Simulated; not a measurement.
Computed with an electronic-structure code on PBE0-D4/def2-TZVP structures; ΔE is electronic, products minus reactants. CCSD(T)/CBS adds triple-zeta CCSD(T) − MP2 to the extrapolated MP2 energy (def2 sets, frozen cores). This one scheme is used for every species. Functionals use def2-TZVPP. B3LYP here is the variant with VWN-RPA as its local correlation; programs differ in this. Each species was taken in one conformer, which may not be the lowest.

Consider the redistribution: `COB(N)F` + `F[SiH2]SS` → `COB(F)F` + `N[SiH2]SS`.

Q: Is it downhill or uphill in electronic energy at CCSD(T)/CBS, and by how much? (An estimate is asked.)

A: the program gave: Uphill: ΔE = +37.7 kJ/mol.

Q: What do these levels give: B3LYP-D4, ωB97M-V, PBE, MP2/def2-QZVPP, MP2/CBS(def2), CCSD/CBS(def2)? (Estimate.)

A: Computed: B3LYP-D4 35.6, ωB97M-V 38.1, PBE 37.3, MP2/def2-QZVPP 38.6, MP2/CBS(def2) 39.4, CCSD/CBS(def2) 38.0 kJ/mol.

Largest T1 diagnostic among the species: 0.012.

Wall times of runs on species here: PBE0-D4/def2-TZVP vibrational analysis (3 runs), 87 s to 2.7 min each. They ran on 2 threads of Arm Neoverse V2 or Intel Xeon Platinum 8488C (where recorded). Some shared hosts; development build.
